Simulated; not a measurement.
Computed with an electronic-structure code on PBE0-D4/def2-TZVP structures; ΔE is electronic, products minus reactants. CCSD(T)/CBS is the MP2 limit (def2-TZVPP, def2-QZVPP) plus CCSD(T) − MP2 in def2-TZVPP, frozen cores. This one scheme is used for every species. Functionals use def2-TZVPP. For Br outer-core shells are correlated without core-valence functions, which leaves a few kJ/mol of doubt a bond. Scalar relativity is left out up to krypton. Each species was taken in one conformer, which may not be the lowest.

Reaction (ligand exchange at the Si–C bond): `C[Si](F)(Cl)Br` + NH₃ → `N[Si](F)(Cl)Br` + CH₄

`C[Si](F)(Cl)Br`:

Cartesian coordinates in Å:
```
C -0.015 0.965 0.393
Si -0.081 -0.742 -0.283
F -1.412 -1.466 0.187
Cl -0.090 -0.736 -2.318
Br 1.608 -1.961 0.429
H -0.873 1.539 0.035
H -0.038 0.936 1.484
H 0.901 1.465 0.074
```

NH₃:

Cartesian coordinates in Å:
```
N -0.057 -0.068 0.267
H -0.317 -0.809 -0.372
H -0.555 0.764 -0.024
H 0.929 0.112 0.129
```

`N[Si](F)(Cl)Br`:

Z-matrix (Å, degrees):
```
Si
F 1 1.585
Cl 1 2.029 2 105.7
N 1 1.676 2 114.8 3 120.1
Br 1 2.194 2 105.5 3 -119.3
H 4 1.005 1 122.7 2 82.4
H 4 1.005 1 122.5 2 -85.9
```

CH₄:

Z-matrix (Å, degrees):
```
C
H 1 1.090
H 1 1.090 2 109.5
H 1 1.090 2 109.5 3 -120.0
H 1 1.090 2 109.5 3 120.0
```

```tsv
level	ΔE (eV)
LDA (SPW92)	-0.60
revPBE-D4	-0.56
r2SCAN-D4	-0.62
ωB97X-V	-0.62
r2SCAN	-0.62
BHLYP	-0.69
RPA@PBE/def2-TZVPP	-0.58
HF/def2-TZVPP	-0.73
```

(1) What does CCSD(T)/CBS give? (Estimate.)

(2) What do rigid-rotor, harmonic-oscillator terms from PBE0-D4/def2-TZVP frequencies (298.15 K, 1 bar) make of the CCSD(T)/CBS value? (An estimate is asked.)

Largest T1 diagnostic among the species: 0.009.

## Answers

(1) The program gave: -0.61 eV. The listed levels differ from it by 0.01, 0.05, -0.01, -0.01, -0.01, -0.08, 0.03, -0.12 eV.

(2) The calculation gave: ΔZPE = -0.02 eV, ΔH = -0.62 eV, ΔS = -4 J/(mol·K), ΔG = -0.61 eV.

Leaving LDA and LC-ωPBE aside and taking each functional with its dispersion term where it has one, the values, not all of them listed here, spread over 0.13 eV, from BHLYP-D4 to PBE-D4. LDA lies −0.05 eV from PBE without D4. From BLYP to BHLYP (50 % exact exchange), in def2-TZVPP and without D4, ΔE moves by −0.08 eV.

CCSD(T)/CBS has its own doubt, a few kJ/mol and more with outer-core shells, so smaller differences from it don't rank the levels.

Wall-clock times of runs on species here (4 to 8 atoms): LC-wPBE/def2-TZVPP single point, 0.75 s on 2 threads; PBE-D4/def2-TZVPP single point (4 runs), 0.3 to 2.6 s each on 2 to 4 threads; BHLYP-D4/def2-TZVPP single point (4 runs), 0.25 to 4.1 s each on 2 to 4 threads; CCSD(T)/def2-QZVPP single point (2 runs), 4.8 to 10 s each on 2 threads; MP2/def2-QZVPP single point (2 runs), 19 to 22 s each on 4 threads; CCSD(T)/def2-TZVPP single point (4 runs), 0.55 s to 3.4 min each on 2 to 4 threads. The processor was AMD EPYC 7R13 (where recorded). Some hosts were shared, so the times are rough. The program was a development build.
